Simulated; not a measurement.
## Molecular dynamics of Cl3H2NZr

The input (input.yaml):

```yaml
crystal:
  periodic: [false, false, false]
  atoms:
    - { symbol: Zr, position_ang: [0.02076, -0.01544, 0.008794] }
    - { symbol: "N", position_ang: [0.015766, -0.017329, 2.01232] }
    - { symbol: H, position_ang: [-0.788759, -0.262018, 2.603734] }
    - { symbol: H, position_ang: [0.799522, 0.258532, 2.617156] }
    - { symbol: Cl, position_ang: [2.273218, 0.039205, -0.663067] }
    - { symbol: Cl, position_ang: [-1.129402, 1.910563, -0.723968] }
    - { symbol: Cl, position_ang: [-1.188505, -1.913514, -0.682569] }
basis:
  gaussian: { orbitals: def2-SVP }
hamiltonian:
  xc: pbe
  dispersion: d4
md:
  timestep: 0.5
  n_steps: 150
  ensemble: nve
  temperature: 300.0
  initial_velocities: maxwell_boltzmann
  seed: 971332
```

Run as:

```bash
$ dft run input.yaml --threads 2 --pin off --max-ram 3072MiB --backend cpu --events-out ev --progress --plain --runs-dir out
```

It starts from a relaxed structure.

Output, in part (step lines, the closing report, with atoms numbered from 0):

```
md step     0: t =     0.00 fs  T =   300.0 K  F+E_penalty+E_count = -40349.38016659 eV  E_kin = 0.193890 eV  conserved = -40349.18627659 eV  (29 SCF iters)
[... lines left out ...]
Total energy: -40349.28176152 eV, -1482.8087550105 hartree
Atom 0 at     0.007153    -0.005513     0.080103 Å, force     0.272059     0.514741     0.144519 eV/Å
Atom 1 at     0.123159     0.105948     2.091453 Å, force    -0.030941    -0.241376    -0.794693 eV/Å
Atom 2 at    -0.448234     0.747113     2.635730 Å, force    -0.147806     0.161250     0.474802 eV/Å
Atom 3 at     0.804401    -0.398009     2.661360 Å, force     0.037032    -0.007929     0.324209 eV/Å
Atom 4 at     2.201793    -0.042454    -0.705527 Å, force     0.330058    -0.049182    -0.094492 eV/Å
Atom 5 at    -1.161045     1.822717    -0.762937 Å, force    -0.140885     0.340182     0.016031 eV/Å
Atom 6 at    -1.102677    -1.828290    -0.818071 Å, force    -0.319517    -0.717687    -0.070375 eV/Å
Dipole moment:     0.032169     0.053855     0.671471 e Å
```

The steps, from the saved trajectory:

| time (fs) | T (K) | potential energy less start (eV) | conserved less start (meV/atom) |
| --- | --- | --- | --- |
| 0 | 300 | 0.000 | 0.00 |
| 2.5 | 270 | 0.019 | 0.03 |
| 5 | 244 | 0.036 | 0.01 |
| 7.5 | 201 | 0.064 | 0.04 |
| 10 | 189 | 0.072 | 0.01 |
| 12.5 | 164 | 0.088 | 0.03 |
| 15 | 163 | 0.089 | 0.01 |
| 17.5 | 159 | 0.091 | 0.04 |
| 20 | 187 | 0.073 | 0.02 |
| 22.5 | 202 | 0.063 | 0.02 |
| 25 | 205 | 0.062 | 0.01 |
| 27.5 | 182 | 0.076 | 0.02 |
| 30 | 164 | 0.088 | 0.03 |
| 32.5 | 156 | 0.093 | 0.02 |
| 35 | 152 | 0.096 | 0.02 |
| 37.5 | 144 | 0.101 | 0.02 |
| 40 | 136 | 0.107 | 0.03 |
| 42.5 | 155 | 0.094 | 0.02 |
| 45 | 178 | 0.079 | 0.03 |
| 47.5 | 196 | 0.067 | 0.01 |
| 50 | 182 | 0.076 | 0.03 |
| 52.5 | 173 | 0.082 | 0.02 |
| 55 | 153 | 0.095 | 0.03 |
| 57.5 | 133 | 0.108 | 0.01 |
| 60 | 92 | 0.135 | 0.03 |
| 62.5 | 66 | 0.151 | 0.03 |
| 65 | 65 | 0.152 | 0.03 |
| 67.5 | 94 | 0.133 | 0.02 |
| 70 | 124 | 0.114 | 0.02 |
| 72.5 | 141 | 0.103 | 0.02 |
| 75 | 148 | 0.098 | 0.02 |

The run went to its last step. The conserved energy stayed within 0.041 meV per atom of its start (net change 0.02 meV per atom), so the integration is sound. Over the second half the temperature averaged 0.45 of the 300 K drawn at the start: a run that starts near a minimum puts about half its kinetic energy into the potential. A run of 0.075 ps of so small a system gives no equilibrium averages.

The same pairs are bonded in the first frame and the last. Pairs count as bonded within 1.25 times the sum of covalent radii (0.12 Å more for H–H).

Last frame:

```xyz
7
Properties=species:S:1:pos:R:3
Zr 0.007 -0.005 0.080
N 0.123 0.106 2.091
H -0.448 0.747 2.636
H 0.804 -0.398 2.661
Cl 2.202 -0.043 -0.706
Cl -1.161 1.823 -0.763
Cl -1.103 -1.828 -0.818
```

Run time: 8.3 min on 2 threads of Intel(R) Xeon(R) Platinum 8259CL CPU @ 2.50GHz (Skylake/Cascade Lake), with other jobs on the host, peak memory 0.19 GiB.
